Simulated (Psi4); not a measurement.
Here is a job for Psi4.
```
memory 2 GB

molecule mol {
0 2
  C     1.219304   -0.012559   -0.151920
  C    -0.050356    0.420887    0.136223
  H     1.538110   -1.826451   -0.751356
  H     2.071795    0.634233   -0.055479
  H    -0.172892    1.445064    0.467704
  C    -1.174911   -0.358483    0.031830
  H    -2.150568    0.024173    0.268577
  H    -1.108971   -1.382263   -0.292658
}

set basis 3-21g
set reference uhf
set stability_analysis check
set scf_type pk

energy('scf')
print_variables()
```

**Question.** What does this run give for the nuclear repulsion energy, total energy, dipole moment, <S^2>, number of basis functions?

**Answer.** 
```
Item                             Result
-------------------------  ------------
nuclear repulsion energy     63.4676 Eh
total energy               -115.6707 Eh
dipole moment                    1.03 D
<S^2>                             0.981
number of basis functions            37
```

The molecule is the allyl radical with one C–H bond stretched to 1.8 times its length. These values belong to the state on which the SCF converged, which isn't the lowest: the stability analysis finds a negative eigenvalue (-0.093), so a UHF solution of lower energy exists. The `check` setting only reports this and doesn't follow the instability.
